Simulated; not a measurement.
The numbers below are computed, except where a source is named.
P4+, 11 electrons, occupied as [Ne] 3p1 (not the ground configuration).

Code: a radial shooting solver on a logarithmic mesh with Libxc functionals. Model: scalar-relativistic Kohn-Sham, PBE, spin-polarised, spherical densities, finite nucleus; open shells are filled with parallel spins first; Fermi nuclear charge, rms radius 3.1889 fm.

Energy parts (hartree):
total: -337.45893
kinetic: 338.62066
electron-nucleus: -781.80044
Hartree: 127.32395
exchange-correlation: -21.60310

Orbitals (lengths in bohr, moments of r in powers of bohr; r(90%) holds 90 % of the orbital's charge):
orbital  occ.  eigenvalue (hartree)   <1/r>  r(90%)
1s up       1             -78.78094   14.65   0.185
1s down     1             -78.77378   14.65   0.185
2s up       1              -8.49778   2.834   0.812
2s down     1              -8.48619   2.835   0.811
2p up       3              -6.68604   2.726   0.804
2p down     3              -6.67211   2.728   0.802
3s up       0              -2.20488  0.8695    2.34
3s down     0              -2.09478  0.8911    2.30
3p up       1              -1.80531  0.7905    2.56
3d up       0              -1.27249  0.6230    2.96

The highest occupied level is 3p up at -49.125 eV. The configuration is held as typed, so some empty levels lie below it. Spin moment in Bohr magnetons: 1. The electron density at the nucleus is 2382 e/bohr^3 (large components only). Summed over all electrons, <r^2> = 5.797 bohr^2, which gives a Langevin (diamagnetic) susceptibility term of -4.59 x 10^-6 cm^3/mol. The density falls to 0.001 e/bohr^3 at r = 2.91 bohr. The spin density at the nucleus is -0.1924 e/bohr^3 (1s -0.1327, 2s -0.0596).

The run behind this took 0.09 s of wall time on one thread (processor not recorded).
